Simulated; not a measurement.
AlBH₇NSi. The species carries charge 0 and has multiplicity 1. The bonds changed during the relaxation, so this is another structure than the one it started from.

Z-matrix (Å, degrees):
```
B
Al 1 2.222
Si 1 1.859 2 82.5
H 1 1.195 2 106.7 3 120.1
H 1 1.220 2 73.4 3 -124.1
N 2 1.766 1 113.7 3 -120.2
H 2 1.582 1 123.4 3 83.1
H 3 1.484 1 123.9 2 103.7
H 3 1.487 1 125.1 2 -68.1
H 6 1.007 2 124.7 1 21.0
H 6 1.008 2 124.5 1 -152.0
```

Question: List the harmonic frequencies (cm⁻¹, unscaled) at PBE0-D4/def2-TZVP. (An estimate is asked.)

Answer: The calculation gave: 73, 146, 182, 258, 325, 374, 385, 422, 489, 520, 565, 661, 722, 732, 775, 818, 838, 951, 1117, 1564, 1933, 2222, 2244, 2446, 2635, 3603, 3697.

Question: Is this a minimum?

Answer: Yes, all 27 modes are real.

Question: Give the ideal-gas thermochemistry at 298.15 K and 1 bar (rigid rotor, harmonic oscillator; point group C1, symmetry number 1).

Answer: Zero-point energy 183.6 kJ/mol; H(298) − E = 206.9 kJ/mol; entropy 352.6 J/(mol·K), of which translation 164.5, rotation 110.5, vibration 77.5; G(298) − E = 101.8 kJ/mol. Modes under 100 cm⁻¹ are hindered rotations or soft bends, so the harmonic entropy is rough.

Question: And at 400, 500, 600, 800 and 1000 K?

Answer: 
| T (K) | H − E (kJ/mol) | S (J/mol/K) | G − E (kJ/mol) |
| --- | --- | --- | --- |
| 400 | 221.0 | 393.0 | 63.8 |
| 500 | 236.6 | 427.8 | 22.7 |
| 600 | 253.6 | 458.8 | -21.7 |
| 800 | 290.7 | 512.0 | -118.9 |
| 1000 | 331.0 | 556.9 | -225.9 |

Question: Rotational constants (cm⁻¹)?

Answer: 0.3136, 0.07249, 0.07037.

Wall-clock times of runs on this molecule (11 atoms): PBE0-D4/def2-TZVP relaxation, 63 s; PBE0-D4/def2-TZVP vibrational analysis, 3.6 min. They ran on 2 threads of Arm Neoverse V1. The hosts were shared, and the program was a development build.
